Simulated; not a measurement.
Reactions of C₆H₁₂, SMILES `C=CC(C)(C)C`.

Isolated molecules relaxed with PBE0-D4/def2-TZVP; ΔE leaves out vibrations. CBS: MP2 limit from def2 TZ/QZ plus the TZ coupled-cluster correction, frozen cores. This one scheme is used for every species. Functionals use def2-TZVPP. Elements past krypton have def2 core potentials. For Br, Ge, Ta outer-core shells are correlated without core-valence functions, which leaves a few kJ/mol of doubt a bond. Scalar relativity is left out up to krypton. One conformer a species, not always the lowest.

```tsv
reaction	HF/CBS(def2) (eV)	ωB97X-V (eV)
`C=CC(C)(C)C` + `[OH][Ge][SH]` → `C[S][Ge][OH]` + `C=CC(C)C`	0.16	0.21
`C=CC(C)(C)C` + `[OH][AlH2]` → `CC(C)(C)[O][AlH2]` + ethylene	0.25	0.36
`C=CC(C)(C)C` + `C=C(N)S` → `C=CNC(=C)S` + `CC(C)C`	0.05	0.08
`C=CC(C)(C)C` + `[NH]=[Ta]([NH2])([NH2])[OH]` → `CC(C)(C)[N]=[Ta]([NH2])([NH2])[OH]` + ethylene	0.08	0.08
`C=CC(C)(C)C` + `NBBr` → `CB(N)Br` + `C=CC(C)C`	-0.49	-0.42
`C=CC(C)(C)C` + H–F → `C=CF` + `CC(C)C`	0.17	0.36
```

Task: Give the CCSD(T)/CBS values in the same order. (Best estimate.)

Result: Computed: 0.22, 0.43, 0.16, 0.04, -0.40, 0.57 eV.

Largest T1 diagnostic: 0.018, for `[NH]=[Ta]([NH2])([NH2])[OH]`.

Wall times of runs on species here: PBE0-D4/def2-TZVP vibrational analysis (11 runs), 1.2 s to 4.7 min each. They ran on 2 to 4 threads of various AMD EPYC, Arm Neoverse and Intel Xeon processors (where recorded). Some shared hosts; development build.
